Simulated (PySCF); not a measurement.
# Two probes of the same atoms: core binding energy and nuclear shielding

Compound: Cu(CNMe)(vinyl), C4H6CuN (singlet state).
Bonds: Cu1–C2, Cu1–C8, C2–N3, N3–C4, C8–C9. Hydrogens: H5, H6, H7 on C4; H10 on C8; H11, H12 on C9.

Binding energies: PySCF, delta-SCF UKS SCAN, pcX-2 on the ionised atom (unc-x2c-TZVPall on a metal), pcseg-1 elsewhere, spin-free X2C. Shieldings: GIAO B3LYP/pcSseg-1 (pcSseg-2 on Cu), non-relativistic, same geometry.

```csv
atom,isotropic shielding (ppm)
C4,153.3
C8,14.9
C9,40.3
```

Problem. What are the C 1s binding energies of these atoms?

Solution. 
```tsv
atom	environment	C 1s (eV)	isotropic shielding (ppm)
C8	carbon bonded to C, Cu and H	288.27	14.9
C9	carbon bonded to C and 2 H	288.74	40.3
C4	carbon bonded to N and 3 H	293.72	153.3
```

Problem. Among the listed atoms, is the one with the highest binding energy also the least shielded?

Solution. No. The highest binding energy is at C4 (293.72 eV, shielding 153.3 ppm), the lowest shielding at C8 (14.9 ppm, 288.27 eV).

By binding energy: C8 < C9 < C4. By shielding: C8 < C9 < C4.

Spin contamination (⟨S²⟩ against 0.75 for a pure doublet) is marked for C 1s of C8 (0.86), which makes this value less certain. Geometry: PBE0-D3(BJ)/def2-SVP; no solvent, vibrations or thermal averaging. Metal 2p energies of this one-determinant scheme are less reliable than its 1s energies.

Cost: of two timed runs behind this (inputs of 12 atoms), the shorter took 43 s of wall time and the longer 1.9 min, on one thread of Intel Xeon at 2.7 GHz. Among them: B3LYP/pcSseg-1 Cu:pcSseg-2 NMR shielding, 43 s. The hosts were shared with other jobs, which can slow a run.
